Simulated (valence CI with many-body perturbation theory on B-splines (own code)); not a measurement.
## Which ion has this spectrum?

A relativistic CI+MBPT calculation for an atom or ion with 23 electrons gives these levels (Ry):

| J | Parity | E | g |
| --- | --- | --- | --- |
| 5/2 | even | 0.000 | 1.18 |
| 5/2 | even | 44.847 | 1.28 |
| 11/2 | even | 45.821 | 1.06 |
| 7/2 | even | 46.051 | 1.14 |
| 3/2 | even | 46.595 | 1.06 |
| 9/2 | even | 46.903 | 1.10 |
| 5/2 | even | 47.648 | 1.09 |
| 7/2 | even | 48.144 | 1.03 |
| 1/2 | even | 48.686 | 1.62 |
| 3/2 | even | 51.152 | 0.80 |

The energies are calculated, and their last digits are not significant.

(1) Which is it?
A. Mc92+
B. Og95+
C. Lv93+
D. Ts94+

## Answers

(1) B. Og95+, ground level (3d3/2^4 3d5/2) J=5/2.

The calculation behind this took 73 s of wall time on one thread of Arm Neoverse N1. The host was shared, so the time is rough.
